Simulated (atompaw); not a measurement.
**Pseudopotential generation for Re (Z = 75): PAW (atompaw), PBE, scalar-relativistic.**

| Item | Value |
| --- | --- |
| Element | rhenium (Re) |
| Generator | atompaw 4.2.0.5 |
| Type | PAW |
| Functional | PBE |
| Relativity | scalar-relativistic |
| Frozen core | [Xe] 4f14 |
| Valence charge | 7 |
| Reference configuration | 5d5.5 6s1.5 6p0 |
| Partial waves | 6s (bound); 6s channel at -0.05 Ry; 6p (bound, empty); 6p channel at 1.15 Ry; 5d (bound); 5d channel at 3.2 Ry |
| Local potential | bessel scheme, radius 2.30 bohr |
| Core correction | smooth core density matched at 2.80 bohr |
| Augmentation charge | sinc compensation charge, radius 2.80 bohr; PAW radius 3.00 bohr; waves and projectors: bloechl |

Q: Does the generator finish with these settings?

A: No. atompaw 4.2.0.5 stopped with "atompaw: The overlap operator has at least one negative eigenvalue!": the overlap operator built from these waves and projectors is not positive definite.

The atompaw run behind this lasted 13 s of wall time on one thread (processor not recorded).
